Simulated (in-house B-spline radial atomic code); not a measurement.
Configurations of Sg⁸⁺, with energies counted from [Rn] 5f12. Computed with a radial B-spline atomic code at the basis-set limit: Dirac-Hartree-Fock, average of configuration, Fermi nucleus of rms radius 5.96664 fm. Energies include first-order Breit, QED and recoil terms.

Occupations are held fixed; configurations that lie above the ionisation limit could autoionise.

| configuration | E - E(ref) (eV) | highest orbital | its <r> (bohr) |
| --- | --- | --- | --- |
| [Rn] 5f11 7p1 | 76.978 | 7p3/2 | 2.513 |
| [Rn] 5f11 8s1 | 98.319 | 8s1/2 | 3.444 |
| [Rn] 5f11 8p1 | 105.99 | 8p3/2 | 4.018 |
| [Rn] 5f11 5g1 | 106.15 | 5g7/2 | 2.631 |
| [Rn] 5f11 10s1 | 126.82 | 10s1/2 | 7.152 |
| [Xe] 4f14 5d10 5f12 6s2 6p5 9d1 | 129.03 | 9d5/2 | 6.73 |
| [Xe] 4f14 5d10 5f12 6s2 6p5 7g1 | 131.22 | 7g7/2 | 6.231 |
| [Xe] 4f14 5d9 5f12 6s2 6p6 8s1 | 277.28 | 8s1/2 | 3.441 |

(1) Order these further configurations by energy, lowest first.
A. [Rn] 5f11 10p1
B. [Xe] 4f14 5d9 5f12 6s2 6p6 9s1
C. [Xe] 4f14 5d9 5f12 6s2 6p6 10s1
D. [Xe] 4f14 5d9 5f12 6s2 6p6 9p1
E. [Xe] 4f14 5d10 5f12 6s2 6p5 10d1

(2) How far above the reference does [Xe] 4f14 5d10 5f12 6s2 6p5 6d1 lie?

(3) How far above the reference does [Rn] 5f11 6g1 lie?

(4) How far above the reference does [Xe] 4f14 5d9 5f13 6s2 6p6 lie?

Answers

(1) A (129.43 eV), E (135.7 eV), B (295.5 eV), D (299.76 eV), C (305.81 eV).

(2) 52.669 eV; its least bound orbital is 6d5/2 with <r> = 1.611 bohr.

(3) 119.6 eV; its least bound orbital is 6g7/2 with <r> = 4.184 bohr.

(4) 178.22 eV; its least bound orbital is 6p3/2 with <r> = 1.303 bohr.

Run times: 18 timed runs behind this needed 1.4 to 1.9 s of wall time each (median 1.6 s), on one thread (processor not recorded).
